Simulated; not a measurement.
The numbers below are computed, except where a source is named.
Question: Species: neutral americium. Configuration: [Rn] 5f7 7s2. Code: a radial shooting solver on a logarithmic mesh with Libxc functionals. Model: scalar-relativistic Kohn-Sham, TASK exchange with Perdew-Wang LDA correlation, spin-polarised, spherical densities, finite nucleus; open shells are filled with parallel spins first (spin-orbit coupling, left out, can overturn this in heavy ions); meta-GGA in the generalised Kohn-Sham scheme; Fermi nuclear charge, rms radius 5.9048 fm. Some entries of the table are withheld. Estimate them.

| orbital | occ. | eigenvalue (hartree) | <1/r> (bohr^-1) |
|---|---|---|---|
| 1s down | 1 | -4613.967 | 129.9 |
| 1s up | 1 | -4613.967 | 129.9 |
| 2s up | 1 | -875.1548 | 30.67 |
| 2s down | 1 | -875.1546 | 30.67 |
| 2p up | 3 | -719.1497 | 25.16 |
| 2p down | 3 | -719.1493 | 25.16 |
| 3s up | 1 | -223.8826 | 11.28 |
| 3s down | 1 | -223.8437 | 11.28 |
| 3p up | 3 | -180.7973 | 9.740 |
| 3p down | 3 | -180.7561 | 9.741 |
| 3d up | 5 | -145.0156 | 8.995 |
| 3d down | 5 | -144.9831 | 8.996 |
| 4s up | 1 | -58.41087 | 4.936 |
| 4s down | 1 | -58.38731 | 4.934 |
| 4p up | 3 | -44.29255 | 4.309 |
| 4p down | 3 | -44.27374 | 4.308 |
| 4d up | 5 | -30.63467 | 3.891 |
| 4d down | 5 | -30.61285 | 3.890 |
| 4f up | 7 | -16.37615 | 3.548 |
| 4f down | 7 | -16.33738 | 3.548 |
| 5s up | 1 | -13.25396 | 2.242 |
| 5s down | 1 | -13.14491 | 2.253 |
| 5p up | 3 | -8.81358 | 1.924 |
| 5p down | 3 | -8.66061 | 1.936 |
| 5d up | 5 | -4.26457 | 1.603 |
| 5d down | 5 | -4.06191 | 1.616 |
| 6s up | 1 | -2.04728 | 0.9574 |
| 6s down | 1 | -1.84675 | 0.9383 |
| 6p up | 3 | (1) | 0.7566 |
| 6p down | 3 | (2) | 0.7259 |
| 7s up | 1 | -0.15678 | 0.3037 |
| 5f up | 7 | -0.15344 | 1.036 |
| 7s down | 1 | -0.13422 | 0.2799 |

Answer: 
(1) 6p up eigenvalue (hartree): -0.96191
(2) 6p down eigenvalue (hartree): -0.80916

The calculation behind this took 0.86 s of wall time on one thread (processor not recorded).
